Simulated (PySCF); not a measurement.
From one molecule to another.

First species: C2H6GeS2.
Cartesian coordinates in Å at the PBE0-D3(BJ)/def2-SVP level; atoms count from 1:
```xyz
11
C2H6GeS2 angstrom
C     -0.8462   -0.9648   -0.1334
C     -1.1610    0.4139    0.4115
S      0.2798    1.1914    1.2285
Ge     1.7800    0.4912   -0.2621
S      0.4862   -0.9314   -1.3867
H     -0.5805   -1.6555    0.6813
H     -1.7251   -1.3727   -0.6576
H     -1.9319    0.3419    1.1952
H     -1.5397    1.0713   -0.3856
H      2.9612   -0.1616    0.4784
H      2.2881    1.5816   -1.2215
```

Second species: C₇H₁₀N₂S.
Z-matrix (Å and degrees, PBE0-D3(BJ)/def2-SVP geometry), rows numbered from 1:
```
C 
S   1  1.8004
C   2  1.7506  1   99.75
C   3  1.3902  2  132.32  1    10.11
C   4  1.4095  3  103.91  2   179.09
N   5  1.3234  4  111.83  3    -0.02
N   6  1.3343  5  105.38  4     0.20
C   7  1.4317  3  127.06  2     0.82
C   8  1.4954  7  119.44  3  -142.72
C   8  1.4949  7  119.24  3   146.93
H   1  1.0991  2  110.96  3    58.24
H   1  1.0980  2  106.07  3   176.88
H   1  1.0993  2  111.18  3   -64.78
H   4  1.0857  3  127.72  2    -0.53
H   5  1.0896  4  128.24  3  -179.98
H   8  1.0923  7  111.42  3     2.42
H   9  1.0927  8  115.62 10   107.27
H   9  1.0930  8  118.05 10  -109.46
H  10  1.0925  8  115.60  9  -107.32
H  10  1.0929  8  117.94  9   109.45
```

Levels: PBE0/def2-SVPD for dipole moment, HOMO energy, LUMO energy, HOMO–LUMO gap, static isotropic polarisability and electronic spatial extent ⟨r²⟩ about the centre of nuclear charge; TDDFT PBE0/def2-SVPD for lowest singlet excitation; TDA PBE0/def2-SVPD for lowest triplet excitation (Tamm–Dancoff); ΔSCF PBE0/def2-SVPD for vertical ionisation energy; PBE0-D3(BJ)/def2-SVP for rotational constant A and rotational constant C. Geometries: PBE0-D3(BJ)/def2-SVP. Each structure is a single optimised conformer of the isolated species, non-relativistic unless stated; the electronic structure was computed with PySCF and density fitting.

Dipoles, sizes and rotational constants follow the conformer. The torsions of the flexible species, by atom-mapped SMILES:
- `[CH3:1][S:2][c:3]1[cH:4][cH:5][n:6][n:7]1[CH:8]1[CH2:9][CH2:10]1`: C1–S2–C3–C4 10°, N6–N7–C8–C9 37°

Which has the higher LUMO energy?

The second: 0.19 eV against -0.53 eV, a difference of 0.72 eV.

Which of the two has the higher HOMO energy, and by how much?

The second: -6.14 eV against -7.02 eV, a difference of 0.88 eV.

Which of the two has the higher rotational constant A, and by how much?

The first: 2.440 GHz against 1.984 GHz, a difference of 0.456 GHz.

Which of the two has the higher T1 energy, and by how much?

The first: 4.71 eV against 4.25 eV, a difference of 0.46 eV.

Which of the two has the higher static isotropic polarisability, and by how much?

The second: 115.8 au against 93.3 au, a difference of 22.5 au.

Which has the higher HOMO–LUMO gap?

The first: 6.49 eV against 6.33 eV, a difference of 0.16 eV.

Which has the higher rotational constant C?

The first: 1.258 GHz against 0.639 GHz, a difference of 0.619 GHz.

Which has the higher ⟨r²⟩?

The second: 1804 bohr² against 916 bohr², a difference of 888 bohr².

On the first: The 10 singlets span 5.07 to 6.86 eV, and their oscillator strengths add up to 0.09. The vertical singlet–triplet gap S1 − T1 is 0.36 eV (TDDFT singlet less Tamm–Dancoff triplet). Relativistic effects, spin–orbit coupling among them, are left out although an element past zinc is present.

On the second: S1 lies 1.29 eV below the HOMO–LUMO gap; its leading configuration is HOMO→LUMO, weight 0.88. The dipole matches unit charges of opposite sign 0.46 Å apart (1 e·Å = 4.8032 D).

Wall times with 11 to 20 atoms in the input: PBE0-D3(BJ)/def2-SVP geometry optimisation (2 runs), 61 s to 2.3 min each; TDDFT PBE0/def2-SVPD (2 runs), 1.9 to 4 min each. They ran on one thread of Arm Neoverse V2 (where recorded). This isn't a like-for-like benchmark. Some hosts were shared, so the times are rough.
